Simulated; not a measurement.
`C[CH](C)[AlH][SH]` + SiH₄ → `[SiH3][AlH][SH]` + `CCC`  (formal exchange of groups at the Al–C bond)

Gas-phase electronic energies from the program, PBE0-D4/def2-TZVP geometries. CCSD(T)/CBS adds triple-zeta CCSD(T) − MP2 to the extrapolated MP2 energy (def2 sets, frozen cores). This one scheme is used for every species. DFT in def2-TZVPP. One conformer a species, not always the lowest.

`C[CH](C)[AlH][SH]`:

```xyz
14

C     0.340   -1.475   -0.736
C     0.431    0.014   -0.391
C    -0.803    0.770   -0.871
Al    0.843    0.238    1.520
S    -0.445    1.423    2.834
H    -0.520   -1.949   -0.251
H     1.233   -2.030   -0.432
H     0.216   -1.624   -1.815
H     1.308    0.420   -0.917
H    -0.962    0.630   -1.947
H    -0.727    1.847   -0.692
H    -1.711    0.418   -0.369
H     2.097   -0.433    2.219
H    -1.299    1.750    1.848
```

SiH₄:

Cartesian coordinates in Å:
```
Si 0.000 0.000 0.000
H 1.142 0.948 0.048
H -1.217 0.714 -0.463
H -0.239 -0.557 1.356
H 0.314 -1.105 -0.941
```

`[SiH3][AlH][SH]`:

Z-matrix (Å, degrees):
```
Si
Al 1 2.447
H 1 1.491 2 110.7
H 1 1.489 2 111.9 3 120.5
H 1 1.491 2 110.9 3 -118.9
S 2 2.185 1 116.7 3 -117.9
H 2 1.585 1 125.6 3 61.9
H 6 1.344 2 94.3 1 179.7
```

`CCC`:

Z-matrix (Å, degrees):
```
C
C 1 1.519
H 1 1.094 2 111.1
H 1 1.094 2 111.1 3 119.5
H 1 1.093 2 111.7 3 -120.3
C 2 1.519 1 112.7 3 -59.7
H 2 1.095 1 109.5 3 178.2
H 2 1.095 1 109.5 3 62.4
H 6 1.094 2 111.0 1 59.7
H 6 1.093 2 111.7 1 -180.0
H 6 1.094 2 111.1 1 -59.7
```

```csv
level,ΔE (kJ/mol),difference from CCSD(T)/CBS
LDA (SPW92),-32.5,-6.0
revPBE-D4,-33.1,-6.6
r2SCAN0-D4,-30.9,-4.4
B2PLYP,-28.1,-1.6
PBE-QIDH,-31.3,-4.8
PBE,-40.8,-14.3
BLYP,-35.1,-8.6
r2SCANh,-32.3,-5.8
r2SCAN0,-32.7,-6.2
BHLYP,-32.4,-5.9
CAM-B3LYP,-29.4,-2.9
CCSD/def2-SVP,-28.4,-1.9
MP2/def2-TZVPP,-17.7,8.8
CCSD/def2-TZVPP,-28.4,-1.9
SCS-MP2/def2-QZVPP,-20.3,6.2
HF/CBS(def2),-34.3,-7.8
CCSD(T)/CBS,-26.5,0
```

Largest T1 diagnostic among the species: 0.013.

Leaving LDA and LC-ωPBE aside and taking each functional with its dispersion term where it has one, the values, not all of them listed here, spread over 16.0 kJ/mol, from HSE06-D4 to ωB97M-V. LDA lies +8.3 kJ/mol from PBE without D4. In def2-TZVPP, CCSD(T) changes the Hartree–Fock value by +8.5 kJ/mol (the triples alone add +1.9 kJ/mol) and MP2 changes it by +17.2 kJ/mol.

CCSD(T)/CBS has its own doubt, a few kJ/mol and more with outer-core shells, so smaller differences from it don't rank the levels.

Wall-clock times of runs on species here (5 to 14 atoms): CCSD(T)/def2-SVP single point (4 runs), 0.15 to 8.5 s each; PBE0-D4/def2-TZVPP single point (4 runs), 0.45 to 4.7 s each; r2SCAN0-D4/def2-TZVPP single point (4 runs), 1.1 to 8 s each; wB97M-V/def2-TZVPP single point (4 runs), 2.2 to 18 s each; MP2/def2-QZVPP single point (3 runs), 12 to 40 s each; PBE0-D4/def2-TZVP vibrational analysis (4 runs), 9 s to 4.6 min each. They ran on 2 to 4 threads of Arm Neoverse V1 or Arm Neoverse V2 (where recorded). Some hosts were shared with other jobs. The program was a development build.
